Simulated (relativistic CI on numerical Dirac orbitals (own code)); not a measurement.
## Line list: Electric-dipole lines, Db32+

These numbers are calculated, not measured: Dirac-Coulomb-Breit CI, separate exchange-only KLI orbitals for each configuration, model QED, unscaled Slater integrals (own radial code, finite nucleus).

Configurations in the expansion (outside the closed core [Kr] 4d10 4f14): 5s2.5p6.5d5, 5s2.5p6.5d4.5f, 5s2.5p5.5d6, 5s2.5p6.5d3.5f.6s, 5s2.5p6.5d4.6p, 5s2.5p6.5d3.6s.6p, 5s2.5p6.5d3.6s2, 5s2.5p6.5d2.5f.6s2, 5s2.5p6.5d2.6s2.6p, 5p6.5d7, 5p5.5d8. Double excitations out of closed p, d and f shells are left out; levels of such configurations are missing from the list, as are those of other unlisted configurations, and high levels can miss mixing partners.

```csv
λ vac (nm),Lower,Upper,A (s⁻¹),log gf,S velocity/length
5.4048,5s2.5p6.5d5 2D_5/2 [1],5s2.5p6.5d4.5f 4H°_7/2 [200],3.18e+11,0.05,0.69
5.4248,5s2.5p6.5d5 2D_5/2 [1],5s2.5p6.5d4.5f 4G°_5/2 [198],1.12e+11,-0.53,0.67
5.4310,5s2.5p6.5d5 2D_5/2 [1],5s2.5p6.5d4.5f 2D°_5/2 [195],6.53e+12,1.24,0.67
5.4455,5s2.5p6.5d5 2D_5/2 [1],5s2.5p6.5d4.5f 4D°_7/2 [190],3.76e+12,1.13,0.69
5.4506,5s2.5p6.5d5 2D_5/2 [1],5s2.5p5.5d6 4D°_7/2 [187],1.31e+12,0.67,0.69
5.4568,5s2.5p6.5d5 2D_5/2 [1],5s2.5p6.5d4.5f 2D°_3/2 [185],5.41e+12,0.98,0.69
5.4601,5s2.5p6.5d5 2D_5/2 [1],5s2.5p6.5d4.5f 2F°_7/2 [183],1.95e+11,-0.16,0.69
5.4628,5s2.5p6.5d5 2D_5/2 [1],5s2.5p6.5d4.5f 2D°_3/2 [182],1.82e+11,-0.49,0.69
6.4410,5s2.5p6.5d5 6S_5/2 [2],5s2.5p6.5d4.5f 4G°_7/2 [124],9.16e+10,-0.34,0.66
6.4862,5s2.5p6.5d5 4G_7/2 [3],5s2.5p6.5d4.5f 2H°_9/2 [132],9.43e+10,-0.23,0.66
6.4969,5s2.5p6.5d5 6S_5/2 [2],5s2.5p6.5d4.5f 4D°_7/2 [118],1.78e+11,-0.05,0.66
6.5389,5s2.5p6.5d5 2H_11/2 [5],5s2.5p6.5d4.5f 4I°_11/2 [129],7.11e+10,-0.26,0.62
6.5636,5s2.5p6.5d5 2G_9/2 [6],5s2.5p6.5d4.5f 2H°_9/2 [132],8.34e+10,-0.27,0.64
6.5759,5s2.5p6.5d5 4G_7/2 [3],5s2.5p6.5d4.5f 4I°_9/2 [123],6.09e+10,-0.40,0.67
6.5893,5s2.5p6.5d5 2G_9/2 [6],5s2.5p6.5d4.5f 4I°_11/2 [129],2.10e+11,0.21,0.65
6.6039,5s2.5p6.5d5 2H_11/2 [5],5s2.5p6.5d4.5f 4I°_9/2 [123],1.15e+11,-0.12,0.65
6.6106,5s2.5p6.5d5 6S_5/2 [2],5s2.5p6.5d4.5f 4F°_5/2 [109],1.10e+11,-0.36,0.62
6.6149,5s2.5p6.5d5 6S_5/2 [2],5s2.5p6.5d4.5f 6D°_7/2 [108],8.10e+10,-0.37,0.61
6.6244,5s2.5p6.5d5 4D_3/2 [4],5s2.5p6.5d4.5f 2F°_5/2 [120],1.53e+11,-0.22,0.65
6.6268,5s2.5p6.5d5 4G_7/2 [3],5s2.5p6.5d4.5f 4D°_7/2 [118],1.18e+11,-0.21,0.62
6.6399,5s2.5p6.5d5 4P_1/2 [8],5s2.5p6.5d4.5f 2D°_3/2 [133],2.20e+11,-0.23,0.64
6.6486,5s2.5p6.5d5 2F_7/2 [9],5s2.5p6.5d4.5f 2H°_9/2 [132],1.00e+11,-0.18,0.65
6.6611,5s2.5p6.5d5 2H_11/2 [5],5s2.5p6.5d4.5f 2K°_13/2 [117],2.48e+11,0.36,0.65
6.6613,5s2.5p6.5d5 2F_7/2 [9],5s2.5p6.5d4.5f 4F°_7/2 [130],1.71e+11,-0.04,0.64
6.6871,5s2.5p6.5d5 2D_5/2 [7],5s2.5p6.5d4.5f 4G°_7/2 [124],1.43e+11,-0.11,0.65
6.6922,5s2.5p6.5d5 4G_7/2 [3],5s2.5p6.5d4.5f 4G°_9/2 [114],7.89e+10,-0.28,0.63
6.6980,5s2.5p6.5d5 2D_5/2 [7],5s2.5p6.5d4.5f 2P°_3/2 [121],2.08e+11,-0.25,0.62
6.7077,5s2.5p6.5d5 2G_9/2 [6],5s2.5p6.5d4.5f 4D°_7/2 [118],9.52e+10,-0.29,0.64
6.7202,5s2.5p6.5d5 2H_11/2 [5],5s2.5p6.5d4.5f 4H°_11/2 [115],9.35e+10,-0.12,0.60
6.7212,5s2.5p6.5d5 2H_11/2 [5],5s2.5p6.5d4.5f 4G°_9/2 [114],7.70e+10,-0.28,0.60
6.7260,5s2.5p6.5d5 2D_5/2 [1],5s2.5p6.5d4.5f 4G°_7/2 [48],1.99e+11,0.03,0.63
6.7452,5s2.5p6.5d5 4G_7/2 [3],5s2.5p6.5d4.5f 4F°_5/2 [109],1.15e+11,-0.33,0.59
6.7680,5s2.5p6.5d5 2H_11/2 [5],5s2.5p6.5d4.5f 4G°_11/2 [110],1.02e+11,-0.07,0.61
6.7746,5s2.5p6.5d5 2G_9/2 [6],5s2.5p6.5d4.5f 4G°_9/2 [114],8.49e+10,-0.23,0.61
6.8336,5s2.5p6.5d5 2G_9/2 [6],5s2.5p6.5d4.5f 6D°_7/2 [108],2.50e+11,0.15,0.58
6.8489,5s2.5p6.5d5 2H_11/2 [5],5s2.5p5.5d6 2G°_9/2 [105],2.02e+11,0.15,0.59
6.8600,5s2.5p6.5d5 4G_7/2 [3],5s2.5p5.5d6 4F°_7/2 [102],8.10e+10,-0.34,0.60
6.8778,5s2.5p6.5d5 2H_11/2 [5],5s2.5p5.5d6 2G°_9/2 [103],6.94e+10,-0.31,0.59
6.8918,5s2.5p6.5d5 6S_5/2 [2],5s2.5p5.5d6 6P°_3/2 [86],1.60e+11,-0.34,0.57
6.9272,5s2.5p6.5d5 4G_7/2 [3],5s2.5p5.5d6 4P°_5/2 [97],1.55e+11,-0.17,0.57
6.9467,5s2.5p6.5d5 2G_9/2 [6],5s2.5p5.5d6 4F°_7/2 [102],9.69e+10,-0.25,0.58
6.9628,5s2.5p6.5d5 2D_5/2 [1],5s2.5p6.5d4.5f 4G°_5/2 [47],2.41e+11,0.02,0.56
7.0068,5s2.5p6.5d5 2D_5/2 [1],5s2.5p5.5d6 2P°_3/2 [46],1.56e+11,-0.34,0.57
7.0410,5s2.5p6.5d5 2D_5/2 [1],5s2.5p5.5d6 2P°_3/2 [45],1.08e+11,-0.49,0.58
7.0537,5s2.5p6.5d5 2G_9/2 [6],5s2.5p6.5d4.5f 2H°_9/2 [94],6.73e+10,-0.30,0.53
```

Terms are leading LS components. Brackets give the number of a level in order of energy, since labels repeat. The list gives strong lines, with weight on those to low levels, among the lowest 200 of 1569 levels, so that lines to higher ones, which can be the strongest, are missing. Levels whose partners in the same complex of configurations lie outside the list can be far off, and so can their lines. Rates are taken at the computed energies, electric ones in the length gauge. A velocity-to-length ratio far from 1 marks an uncertain rate.

At this charge energies of transitions that change n are usually good to better than 1 %, and those within a shell (Δn = 0) to a few per cent. Terms inside the open d or f shell come out 10 to 20 % too wide with unscaled integrals.

LS names give the leading component of a level, which can be under half, so a name can repeat, a term be missing and a line seem to break the LS rules.

Timing: the calculation behind this needed 1.2 s on one thread of Arm Neoverse V2. The host was shared, so the time is rough.
